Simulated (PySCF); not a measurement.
Two-component Hartree-Fock for Hs⁷⁷⁺ (hassium, charge +77)

Start: [Ar] 3d10 4s2 4p1; 4p1/2 filled at m_j = +1/2. Calculated with PySCF 2.14 in an even-tempered Gaussian basis (15 s from 17 bohr⁻², ratio 2.8; 14 p from 22 bohr⁻², ratio 2.8; 8 d from 40 bohr⁻², ratio 2.8; 4 f from 88 bohr⁻², ratio 3): generalised Hartree-Fock with the X2C-1e Hamiltonian and a Gaussian nucleus; one run each with spin-orbit coupling (SO) switched off, then screened by Boettger's factors.

```json
{"spinor shell": "1s1/2", "electrons": "2", "ε, spin-free (eV)": "-179959.7", "ε, screened SO (eV)": "-179718.7", "weight of nominal j (screened SO)": "1.000", "rms radius, screened SO (bohr)": "0.0116"}
{"spinor shell": "2s1/2", "electrons": "2", "ε, spin-free (eV)": "-40554.3", "ε, screened SO (eV)": "-40474.8", "weight of nominal j (screened SO)": "1.000", "rms radius, screened SO (bohr)": "0.0474"}
{"spinor shell": "2p1/2", "electrons": "2", "ε, spin-free (eV)": "-32665.2", "ε, screened SO (eV)": "-39450.7", "weight of nominal j (screened SO)": "1.000", "rms radius, screened SO (bohr)": "0.0389"}
{"spinor shell": "2p3/2", "electrons": "4", "ε, spin-free (eV)": "-32665.2", "ε, screened SO (eV)": "-30604.0", "weight of nominal j (screened SO)": "1.000", "rms radius, screened SO (bohr)": "0.0508"}
{"spinor shell": "3s1/2", "electrons": "2", "ε, spin-free (eV)": "-14591.4", "ε, screened SO (eV)": "-14563.8", "weight of nominal j (screened SO)": "1.000", "rms radius, screened SO (bohr)": "0.121"}
{"spinor shell": "3p1/2", "electrons": "2", "ε, spin-free (eV)": "-12418.7", "ε, screened SO (eV)": "-14110.8", "weight of nominal j (screened SO)": "1.000", "rms radius, screened SO (bohr)": "0.114"}
{"spinor shell": "3p3/2", "electrons": "4", "ε, spin-free (eV)": "-12418.7", "ε, screened SO (eV)": "-11876.6", "weight of nominal j (screened SO)": "1.000", "rms radius, screened SO (bohr)": "0.135"}
{"spinor shell": "3d3/2", "electrons": "4", "ε, spin-free (eV)": "-10994.6", "ε, screened SO (eV)": "-11230.4", "weight of nominal j (screened SO)": "1.000", "rms radius, screened SO (bohr)": "0.115"}
{"spinor shell": "3d5/2", "electrons": "6", "ε, spin-free (eV)": "-10994.6", "ε, screened SO (eV)": "-10821.6", "weight of nominal j (screened SO)": "1.000", "rms radius, screened SO (bohr)": "0.121"}
{"spinor shell": "4s1/2", "electrons": "2", "ε, spin-free (eV)": "-7097.2", "ε, screened SO (eV)": "-7089.1", "weight of nominal j (screened SO)": "1.000", "rms radius, screened SO (bohr)": "0.251"}
{"spinor shell": "4p1/2", "electrons": "1", "ε, spin-free (eV)": "-6349.0", "ε, screened SO (eV)": "-6929.1", "weight of nominal j (screened SO)": "1.000", "rms radius, screened SO (bohr)": "0.241"}
```

| quantity | spin-free | screened SO |
| --- | --- | --- |
| E (hartree) | -36621.69379 | -36904.52155 |
| M_J | 1/2 | 1/2 |
| ⟨J²⟩ | 1.176 | 0.750 |
| ⟨L²⟩ | 2.001 | 2.304 |
| ⟨S²⟩ | 0.750 | 1.053 |

Each row is a mean over spinors that exchange with the open shell spreads, by up to 14.109 eV (3p1/2).

Breit and QED terms are absent; they matter most for the inner s and p1/2 levels.

Densities and radii are taken from the X2C orbitals without a picture-change correction, which distorts them close to the nucleus.

Without spin-orbit coupling the j labels of p, d and f shells carry no meaning; the spin-free column gives the mean over the occupied spinors of each nl shell, and its ⟨J²⟩ belongs to a mixture of degenerate components.
